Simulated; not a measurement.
Results of a calculation; reference values are marked as such.
All-electron atom: As3+ in [Ar] 3d8 4s2 4f2 (not the ground configuration). Level of theory: scalar-relativistic Kohn-Sham, exchange-only B88, spin-unpolarised, spherical densities, point nucleus (a radial shooting solver on a logarithmic mesh with Libxc functionals).

Unscreened Slater integrals over Kohn-Sham orbitals (eV).

integral,value
"F0(4f,4f)",6.8393
"F2(4f,4f)",3.5958
"F4(4f,4f)",2.3425
"F6(4f,4f)",1.7130
"F0(4f,4s)",8.6027
"G3(4f,4s)",1.4341
"F0(4f,3d)",8.8495
"F2(4f,3d)",0.74009
"F4(4f,3d)",0.20782
"G1(4f,3d)",0.22242
"G3(4f,3d)",0.12615
"G5(4f,3d)",0.086043
"F0(4f,3p)",8.8543
"F2(4f,3p)",0.68454
"G2(4f,3p)",0.11071
"G4(4f,3p)",0.071251
"F0(4s,4s)",15.709
"F0(4s,3d)",19.824
"G2(4s,3d)",1.8859
"F0(4s,3p)",19.903
"G1(4s,3p)",1.5500
"F0(3d,3d)",40.148
"F2(3d,3d)",19.320
"F4(3d,3d)",12.175
"F0(3d,3p)",40.317
"F2(3d,3p)",19.429
"G1(3d,3p)",23.450
"G3(3d,3p)",14.580
"F0(3p,3p)",40.888
"F2(3p,3p)",20.536

Derived for the open shells (J is the average intra-shell exchange parameter used in DFT+U). 3d: Racah B = F2/49 - 5 F4/441 = 0.2563 eV, C = 35 F4/441 = 0.9663 eV, C/B = 3.77, F4/F2 = 0.630, J = (F2 + F4)/14 = 2.250 eV. 4f: F4/F2 = 0.651, F6/F2 = 0.476, J = (286 F2 + 195 F4 + 250 F6)/6435 = 0.2973 eV.

Timing: the calculation behind this took 0.09 s on one thread of Arm Neoverse V2. The host was shared with other jobs, which can slow a run.
